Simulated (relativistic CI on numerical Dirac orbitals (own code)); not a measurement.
Radial Dirac CI calculation of Mg X.

Command:

```sh
python run_levels.py task.json out
```

Input:

```
atom Mg  Z=12  charge=9  electrons=3
nucleus A=24  rms_radius_fm=3.0570
hamiltonian dirac-coulomb  breit=on  qed=on  c_scale=0.8
orbitals kli  potential=per-configuration
slater_scale 1
correlation none
mixing on
grid step=0.0125 r_max=9.5
scf mixing=0.4 start=green max_iterations=150 tolerance=2e-08 node_fill=0.05
configurations
  [He] 2s
  [He] 2p
end
```

Output:

```
SCF 1: [He] 2s
 iter      energy (Ha)   residual   last orbital (Ha)
    1      -150.225418   9.38e-01    -15.60310
    2      -150.422922   5.57e-01    -14.71388
    3      -150.530834   8.13e-03    -13.52458
    4      -150.530816   2.21e-03    -13.50848
    5      -150.530825   1.31e-05    -13.50493
    6      -150.530826   8.01e-07    -13.50494
    7      -150.530826   9.24e-09    -13.50494
SCF 2: [He] 2p
 iter      energy (Ha)   residual   last orbital (Ha)
    1      -149.348909   9.85e-01    -15.46146
    2      -149.625165   5.83e-01    -14.29705
    3      -149.773441   1.23e-02    -12.77603
    4      -149.773681   3.63e-03    -12.75795
    5      -149.773682   3.23e-05    -12.75191
    6      -149.773682   2.21e-06    -12.75192
    7      -149.773682   1.49e-07    -12.75191
    8      -149.773682   3.48e-10    -12.75191
orbital energies (Ha): 1s -61.1627  2s -13.5049
configuration averages (Ha): Dirac-Coulomb, Breit, QED
  2s                            -150.530826    0.035863    0.021322
  2p                            -149.773682    0.036152    0.020183
levels: no., configuration, term, J, E (cm-1), weight
   1 2s                     2S   1/2              0.0  1.00
   2 2p                     2P*  1/2         161874.3  1.00
   3 2p                     2P*  3/2         168038.2  1.00
lowest total energy -150.473641 Ha
end: converged
```

Against the reference input this run has: speed of light × 0.8. The reference run ends at -150.325892 Ha with Breit and QED terms. With a changed speed of light or nuclear radius the levels are not those of the real ion, and the QED model is not rescaled.

Run time about 0.035 s of CPU on one thread of Neoverse-V2 (shared host).
